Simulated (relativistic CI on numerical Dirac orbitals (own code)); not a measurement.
## Am LIV: computed level list

Calculated at this level of theory: Dirac-Coulomb-Breit CI, separate exchange-only KLI orbitals for each configuration, model QED (radiative potential, 1s self-energy scaled to tabulated hydrogen-like ionisation energies), unscaled Slater integrals (own radial code, finite nucleus).

Configurations in the expansion (outside the closed core [Ar] 3d10): 4s²4p⁶4d⁶, 4s²4p⁶4d⁵4f, 4s²4p⁵4d⁷, 4s²4p⁴4d⁸, 4s4p⁶4d⁷, 4s4p⁶4d⁶4f, 4p⁶4d⁸, 4s4p⁵4d⁸, 4s²4p⁶4d⁵5s, 4s²4p⁶4d⁵5d, 4s²4p⁴4d⁷5s, 4s²4p⁶4d⁴5s², 4s4p⁶4d⁶5s, 4s²4p⁶4d⁵6s, 4p⁶4d⁷5s, 4s4p⁶4d⁵5s². Levels of other configurations are missing.

The lowest level is 4s²4p⁶4d⁶ ³F4, with 42 % of that term; Hund's rules for 4s²4p⁶4d⁶ give ⁵D with J = 4, of which the calculation keeps J, while another term leads.

| No. | Configuration | Term | J | E (cm⁻¹) | % | Next component (%) | jj configuration (%) |
| --- | --- | --- | --- | --- | --- | --- | --- |
| 1 | 4s²4p⁶4d⁶ | ³F | 4 | 0 | 42 | 25 ⁵D | 4d5/2^2 (99) |
| 2 | 4s²4p⁶4d⁶ | ³P | 2 | 33297 | 37 | 22 ³D | 4d5/2^2 (99) |
| 3 | 4s²4p⁶4d⁶ | ³P | 0 | 119359 | 58 | 31 ¹S | 4d5/2^2 (97) |
| 4 | 4s²4p⁶4d⁶ | ⁵D | 3 | 504709 | 56 | 28 ³F | 4d3/2^3 4d5/2^3 (99) |
| 5 | 4s²4p⁶4d⁶ | ⁵D | 4 | 510307 | 46 | 23 ³H | 4d3/2^3 4d5/2^3 (99) |
| 6 | 4s²4p⁶4d⁶ | ⁵D | 1 | 525086 | 42 | 32 ³P | 4d3/2^3 4d5/2^3 (99) |
| 7 | 4s²4p⁶4d⁶ | ³G | 5 | 551707 | 62 | 38 ³H | 4d3/2^3 4d5/2^3 (100) |
| 8 | 4s²4p⁶4d⁶ | ³H | 6 | 555721 | 64 | 36 ¹I | 4d3/2^3 4d5/2^3 (100) |
| 9 | 4s²4p⁶4d⁶ | ³F | 2 | 577659 | 46 | 26 ³P | 4d3/2^3 4d5/2^3 (99) |
| 10 | 4s²4p⁶4d⁶ | ³D | 3 | 587416 | 34 | 24 ³G | 4d3/2^3 4d5/2^3 (99) |
| 11 | 4s²4p⁶4d⁶ | ³P | 0 | 623080 | 57 | 37 ¹S | 4d3/2^3 4d5/2^3 (96) |
| 12 | 4s²4p⁶4d⁶ | ³P | 1 | 649216 | 72 | 23 ³D | 4d3/2^3 4d5/2^3 (99) |
| 13 | 4s²4p⁶4d⁶ | ¹G | 4 | 653349 | 48 | 24 ³F | 4d3/2^3 4d5/2^3 (99) |
| 14 | 4s²4p⁶4d⁶ | ¹D | 2 | 655771 | 27 | 26 ³D | 4d3/2^3 4d5/2^3 (97) |
| 15 | 4s²4p⁶4d⁶ | ³F | 3 | 658673 | 57 | 38 ¹F | 4d3/2^3 4d5/2^3 (100) |
| 16 | 4s²4p⁶4d⁶ | ⁵D | 2 | 1033480 | 66 | 22 ³P | 4d3/2^2 4d5/2^4 (99) |
| 17 | 4s²4p⁶4d⁶ | ⁵D | 0 | 1044291 | 66 | 32 ¹S | 4d3/2^2 4d5/2^4 (99) |
| 18 | 4s²4p⁶4d⁶ | ³H | 4 | 1065245 | 42 | 34 ³F | 4d3/2^2 4d5/2^4 (99) |
| 19 | 4s²4p⁶4d⁶ | ⁵D | 3 | 1075656 | 36 | 19 ³D | 4d3/2^2 4d5/2^4 (98) |
| 20 | 4s²4p⁶4d⁶ | ³H | 5 | 1089233 | 62 | 38 ³G | 4d3/2^2 4d5/2^4 (100) |
| 21 | 4s²4p⁶4d⁶ | ¹I | 6 | 1108814 | 64 | 36 ³H | 4d3/2^2 4d5/2^4 (100) |
| 22 | 4s²4p⁶4d⁶ | ³F | 3 | 1116819 | 43 | 36 ³G | 4d3/2^2 4d5/2^4 (99) |
| 23 | 4s²4p⁶4d⁶ | ³D | 1 | 1119050 | 51 | 38 ³P | 4d3/2^2 4d5/2^4 (99) |
| 24 | 4s²4p⁶4d⁶ | ¹G | 4 | 1136580 | 47 | 38 ³G | 4d3/2^2 4d5/2^4 (99) |
| 25 | 4s²4p⁶4d⁶ | ³F | 2 | 1139046 | 36 | 32 ³P | 4d3/2^2 4d5/2^4 (99) |
| 26 | 4s²4p⁶4d⁶ | ³F | 2 | 1190902 | 64 | 21 ³P | 4d3/2^2 4d5/2^4 (99) |
| 27 | 4s²4p⁶4d⁶ | ³F | 4 | 1217510 | 61 | 34 ¹G | 4d3/2^2 4d5/2^4 (99) |
| 28 | 4s²4p⁶4d⁶ | ¹D | 2 | 1290204 | 73 | 12 ³P | 4d3/2^2 4d5/2^4 (99) |
| 29 | 4s²4p⁶4d⁶ | ¹S | 0 | 1370466 | 78 | 21 ³P | 4d3/2^2 4d5/2^4 (98) |
| 30 | 4s²4p⁶4d⁶ | ³P | 1 | 1594336 | 57 | 43 ⁵D | 4d3/2 4d5/2^5 (100) |
| 31 | 4s²4p⁶4d⁶ | ¹G | 4 | 1657594 | 34 | 24 ³F | 4d3/2 4d5/2^5 (99) |
| 32 | 4s²4p⁶4d⁶ | ³P | 2 | 1679779 | 27 | 26 ¹D | 4d3/2 4d5/2^5 (99) |
| 33 | 4s²4p⁶4d⁶ | ³F | 3 | 1691576 | 36 | 23 ¹F | 4d3/2 4d5/2^5 (99) |
| 34 | 4s²4p⁶4d⁶ | ³P | 0 | 2185692 | 62 | 22 ¹S | 4d5/2^6 (99) |
| 35 | 4s²4p⁶4d⁵4f | ³H° | 4 | 2318376 | 20 | 19 ³G° | 4d5/2 4f5/2 (97) |
| 36 | 4s²4p⁶4d⁵4f | ³G° | 3 | 2332938 | 19 | 19 ³F° | 4d5/2 4f5/2 (96) |
| 37 | 4s²4p⁶4d⁵4f | ³F° | 2 | 2352873 | 25 | 17 ³D° | 4d5/2 4f5/2 (97) |
| 38 | 4s²4p⁶4d⁵4f | ³H° | 5 | 2377856 | 18 | 18 ³G° | 4d5/2 4f5/2 (92) |
| 39 | 4s²4p⁶4d⁵4f | ⁵D° | 1 | 2382810 | 24 | 23 ³D° | 4d5/2 4f5/2 (92) |
| 40 | 4s²4p⁶4d⁵4f | ³P° | 0 | 2399590 | 43 | 39 ⁵D° | 4d5/2 4f5/2 (96) |
| 41 | 4s²4p⁵4d⁷ | ⁵G° | 6 | 2479490 | 50 | 29 ³H° | 4p3/2^3 4d5/2^3 (81) |
| 42 | 4s²4p⁵4d⁷ | ³G° | 5 | 2492927 | 35 | 27 ⁵F° | 4p3/2^3 4d5/2^3 (76) |
| 43 | 4s²4p⁶4d⁵4f | ³F° | 4 | 2497337 | 22 | 14 ³G° | 4d5/2 4f7/2 (80) |
| 44 | 4s²4p⁵4d⁷ | ³P° | 2 | 2502294 | 15 | 14 4s²4p⁶4d⁵4f ³D° | 4d5/2 4f7/2 (56) |
| 45 | 4s²4p⁵4d⁷ | ³D° | 3 | 2507229 | 39 | 14 ³F° | 4p3/2^3 4d5/2^3 (78) |

Energies count from the lowest computed level; ° marks odd parity. Filled j subshells are mostly left out of the jj labels.

The mean weight of the leading LS term, summed over parents, in these 45 levels is 46 %, and that of the leading jj configuration (from the same eigenvectors) 96 %, so the LS labels are nominal.

At this charge energies of transitions that change n are usually good to better than 1 %, and those within a shell (Δn = 0) to a few per cent.

LS names give the leading component of a level, which can be under half, so a name can repeat, a term be missing and a line seem to break the LS rules.

Time and hardware: the run behind this needed 1.4 s of wall time on one thread (processor not recorded).
